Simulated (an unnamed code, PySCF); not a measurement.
This unnamed-code input computes a CAM-B3LYP/def2-TZVPD energy:

Unnamed-code input:
```yaml
crystal:
  periodic: [false, false, false]
  atoms:
    - {symbol: F, position_ang: [-0.00000000, -0.00000000, -1.72816969]}
    - {symbol: F, position_ang: [0.00000000, 0.00000000, 0.00000000]}
    - {symbol: F, position_ang: [0.00000000, 0.00000000, 1.72816969]}
basis:
  gaussian:
    orbitals: def2-TZVPD
hamiltonian:
  xc: {name: CAM-B3LYP}
total_charge: -1
output: {forces: true}
```

**Question.** Write an input for the same energy in PySCF and say what it gives.

**Answer.** 
```python
from pyscf import gto, scf, dft

mol = gto.M(
    atom='''
    F    -0.00000000   -0.00000000   -1.72816969
    F     0.00000000    0.00000000    0.00000000
    F     0.00000000    0.00000000    1.72816969
    ''',
    basis='def2-tzvpd',
    charge=-1,
    spin=0,
    verbose=4,
)

mf = dft.RKS(mol, xc='camb3lyp').density_fit(auxbasis='def2-universal-jkfit')
mf.grids.level = 3
mf.conv_tol = 1e-9
mf.max_cycle = 100
mf.max_memory = 1500
mf.kernel()
if not mf.converged:
    mf = mf.newton()
    mf.kernel(mf.make_rdm1())
mf.analyze()
```
It gives -299.47105 Eh, and the unnamed code -299.47104 Eh, a difference of 0.01 mEh.

It need not be the lowest isomer of its formula.
